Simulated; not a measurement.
`OC(O)[SeH]` + `CC(=O)[SiH2]N` → `N[SiH2]C(=O)[SeH]` + `CC(O)O`  (formal exchange of groups at the Se–C bond)

Gas-phase electronic energies from the program, PBE0-D4/def2-TZVP geometries. CCSD(T)/CBS adds triple-zeta CCSD(T) − MP2 to the extrapolated MP2 energy (def2 sets, frozen cores). Functionals use def2-TZVPP. For Se outer-core shells are correlated without core-valence functions, which leaves a few kJ/mol of doubt a bond. Scalar relativity is left out up to krypton. Each species was taken in one conformer, which may not be the lowest.

```
         level  ΔE (kJ/mol)
       PBE0-D4        -59.8
       ωB97X-V        -56.8
        B2PLYP        -63.9
           PBE        -63.1
 HF/def2-TZVPP        -52.6
 HF/def2-QZVPP        -52.7
MP2/def2-QZVPP        -64.8
CCSD/CBS(def2)        -59.0
```

(1) What does CCSD(T)/CBS give? (An estimate is asked.)

Largest T1 diagnostic among the species: 0.014.

## Answers

(1) The calculation gave: -61.8 kJ/mol. The listed levels differ from it by 2.0, 5.0, -2.1, -1.3, 9.2, 9.1, -3.0, 2.8 kJ/mol.

From PBE to PBE0 (25 % exact exchange), in def2-TZVPP and without D4, ΔE moves by +3.8 kJ/mol. In def2-TZVPP, CCSD(T) changes the Hartree–Fock value by −9.9 kJ/mol (the triples alone add −2.8 kJ/mol) and MP2 changes it by −12.6 kJ/mol.

CCSD(T)/CBS has its own doubt, a few kJ/mol and more with outer-core shells, so smaller differences from it don't rank the levels.

Wall times of runs on species here (8 to 12 atoms): PBE0-D4/def2-TZVPP single point (4 runs), 2.4 to 4.2 s each on 2 to 4 threads; PBE0-D4/def2-TZVP vibrational analysis (2 runs), 2 to 2.7 min each on 2 threads. They ran on various Arm Neoverse and Intel Xeon processors. The hosts were shared, so the times are rough. The program was a development build.
